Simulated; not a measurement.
Mo V, configuration [Kr] 4d2 (the NIST ground configuration).

Method: scalar-relativistic Kohn-Sham, RPBE, spin-unpolarised, spherical densities, finite nucleus; Fermi nuclear charge, rms radius 4.4091 fm; computed with a radial shooting solver on a logarithmic mesh with Libxc functionals.

Energy parts (Ry):
total: -8091.19349
kinetic: 8342.95038
electron-nucleus: -19364.18248
Hartree: 3174.63700
exchange-correlation: -244.59839

Orbitals (lengths in bohr, moments of r in powers of bohr; <r^-3> diverges for s and p1/2):
| orbital | occ. | eigenvalue (Ry) | <r^-3> |
|---|---|---|---|
| 1s | 2 | -1460.580 | - |
| 2s | 2 | -209.4012 | - |
| 2p | 6 | -187.5557 | 2551 |
| 3s | 2 | -38.61991 | - |
| 3p | 6 | -31.46108 | 424.8 |
| 3d | 10 | -19.82897 | 56.45 |
| 4s | 2 | -8.17913 | - |
| 4p | 6 | -6.22152 | 64.52 |
| 4d | 2 | -3.40037 | 5.608 |

The highest occupied level is 4d at -46.264 eV. The density falls to 0.001 e/bohr^3 at r = 3.04 bohr. Summed over all electrons, <r^2> = 21.73 bohr^2, which gives a Langevin (diamagnetic) susceptibility term of -17.2 x 10^-6 cm^3/mol. The electron density at the nucleus is 9.274e+04 e/bohr^3 (large components only). For comparison, the ionisation energy in NIST's Atomic Spectra Database is 54.42 eV (semi-empirical). In exact Kohn-Sham theory the highest level is minus the ionisation energy, but local and semilocal functionals leave it too shallow, through self-interaction and a potential that decays too fast; potentials with the right tail come closer.

Beside tabulated values, note that spin-unpolarised runs miss the spin-polarisation part of the exchange energy of open shells.

Time and hardware: the run behind this took 0.07 s of wall time on one thread (processor not recorded).
